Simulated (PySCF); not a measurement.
These compounds are isomers of formula C₇H₁₁ClSi.

A. SMILES [Si@@H]1(C#C)CCCC[C@@H]1Cl
B. `InChI=1S/C7H11ClSi/c1-5-2-6(5)7(8)3-9-4-7/h6H,1-4,9H2/t6-/m0/s1`
C. `C=C[SiH2][C@@](C)(Cl)C#CC`
D. `C=C1[SiH2]C[C@H]1C1(Cl)CC1`

Spectrum 1. 1H NMR (500 MHz, computed): δ 6.78 (m, 1H), 6.59 (m, 1H), 6.34 (m, 1H), 4.64 (m, 1H), 4.28 (m, 1H), 2.14 (s, 3H), 1.84 (s, 3H). 13C{1H} NMR (computed): δ 145.4 (CH2), 139.6 (CH), 93.7 (C), 88.0 (C), 52.1 (C), 32.2 (CH3), 5.2 (CH3).

Spectrum 2. 1H NMR (500 MHz, computed): δ 5.99 (br s, 1H), 5.81 (br s, 1H), 4.92 (m, 1H), 4.88 (m, 1H), 3.49 (m, 1H), 1.81 (m, 1H), 1.67 (m, 1H), 1.02 (m, 1H), 1.01 (m, 1H), 0.89 (m, 1H), 0.80 (m, 1H). 13C{1H} NMR (computed): δ 158.0 (C), 138.8 (CH2), 54.2 (CH), 52.8 (C), 15.8 (CH2), 13.1 (CH2), 12.8 (CH2).

Spectrum 3. 1H NMR (500 MHz, computed): δ 6.14 (m, 1H), 6.00 (m, 1H), 4.59 (m, 1H), 4.19 (m, 1H), 2.47 (m, 1H), 2.36 (m, 1H), 2.13 (m, 1H), 2.02 (m, 1H), 1.62 (m, 1H), 1.34 (m, 1H), 1.03 (m, 1H). 13C{1H} NMR (computed): δ 140.8 (C), 113.6 (CH2), 74.5 (C), 33.2 (CH2), 31.8 (CH), 24.0 (CH2), 10.3 (CH2).

Spectrum 4. 1H NMR (500 MHz, computed): δ 4.59 (m, 1H), 3.17 (m, 1H), 2.38 (m, 1H), 1.99 (m, 1H), 1.93 (m, 1H), 1.92 (d, 1H), 1.91 (m, 1H), 1.58 (m, 1H), 1.11 (m, 1H), 1.02 (m, 1H), 0.63 (m, 1H). 13C{1H} NMR (computed): δ 105.2 (CH), 86.3 (C), 48.8 (CH), 40.1 (CH2), 32.5 (CH2), 26.7 (CH2), 16.3 (CH2).

- coordinates at the GFN2-xTB level
- GIAO PBE0/pcSseg-1 shieldings
- run in PySCF 2.14.0 with density-fitted response routines
- one averaged value for each set of equivalent atoms, non-relativistic, one conformer, no solvent

Scale: 1H (σ = 31.72 ppm), 13C (σ = 186.93 ppm) vs TMS (reference shieldings calculated alike). Where no couplings were computed, multiplicities follow the n + 1 count of equivalent neighbours, and m marks all less simple cases (inequivalent or close neighbours, rings, F or P nearby). Shifts are as computed. Against solution values, carbons near 30 ppm lie about +3 ppm off and those near 130 ppm about +5 ppm; carbons on Cl a further +6 ppm. Of 1309 compounds with measured shifts, 239 miss one by over three times the rms of a fit or turn the order of signals round; such compounds aren't used in these exercises. Carbons bonded to Cl come out too deshielded.

Problem. Which spectrum belongs to which compound?

Solution. 1–C, 2–D, 3–B, 4–A.

- Spectrum 1 (C): 7 13C signals; δC 145.4 is a terminal =CH2 carbon; δC 139.6 is an alkene CH.
- Spectrum 2 (D): 7 13C signals; δC 158.0 is a fully substituted alkene carbon; δC 138.8 is a terminal =CH2 carbon.
- Spectrum 3 (B): 7 13C signals; δC 140.8 is a fully substituted alkene carbon; δC 113.6 is a terminal =CH2 carbon.
- Spectrum 4 (A): 7 13C signals; δC 86.3 is an alkyne carbon; δC 48.8 is an sp3 CH bonded to Cl and Si.

Run times: 4 timed runs behind this (PBE0/pcSseg-1 NMR shielding; inputs of 20 atoms) needed 88 s to 1.8 min of wall time each, on one thread of Arm Neoverse N1. The hosts were shared with other jobs.
